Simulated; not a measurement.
Reactions of CH₃SSb (`S=[CH][SbH2]`).

Computed with an electronic-structure code on PBE0-D4/def2-TZVP structures; ΔE is electronic, products minus reactants. CCSD(T)/CBS adds triple-zeta CCSD(T) − MP2 to the extrapolated MP2 energy (def2 sets, frozen cores). This one scheme is used for every species. DFT in def2-TZVPP. Elements past krypton have def2 core potentials. For Sb outer-core shells are correlated without core-valence functions, which leaves a few kJ/mol of doubt a bond. Each species was taken in one conformer, which may not be the lowest.

```
                                                              reaction  B2PLYP (kJ/mol)
                      `S=[CH][SbH2]` + `C#CO` → `C#C[O][SbH2]` + `C=S`              -38
                `S=[CH][SbH2]` + `O[SiH3]` → `[SiH3][O][SbH2]` + `C=S`              -24
         `S=[CH][SbH2]` + `N[SiH](O)Cl` → `N[Si](O)(Cl)[SbH2]` + `C=S`              -40
                          `S=[CH][SbH2]` + `CCS` → `S=CCCS` + `[SbH3]`                4
`S=[CH][SbH2]` + `C[C@@H]1O[C@H]1C` → `C[C@H]1O[C@@H]1[SbH2]` + `CC=S`                6
                      `S=[CH][SbH2]` + `CNC` → `C[N](C)[SbH2]` + `C=S`               18
                `S=[CH][SbH2]` + `C[SiH2]N` → `C[SiH2]NC=S` + `[SbH3]`              -59
```

Task: Give the CCSD(T)/CBS values in the same order. (An estimate is asked.)

Result: Computed: -33, -23, -46, 5, 6, 12, -50 kJ/mol.

Largest T1 diagnostic: 0.017, for `S=[CH][SbH2]`.

Wall-clock times of runs on species here (4 to 13 atoms): PBE0-D4/def2-TZVPP single point (18 runs), 0.35 to 6 s each; PBE0-D4/def2-TZVP vibrational analysis (14 runs), 3.5 s to 3.6 min each. They ran on 2 to 4 threads of various AMD EPYC, Arm Neoverse and Intel Xeon processors (where recorded). Some hosts were shared, and the program was a development build.
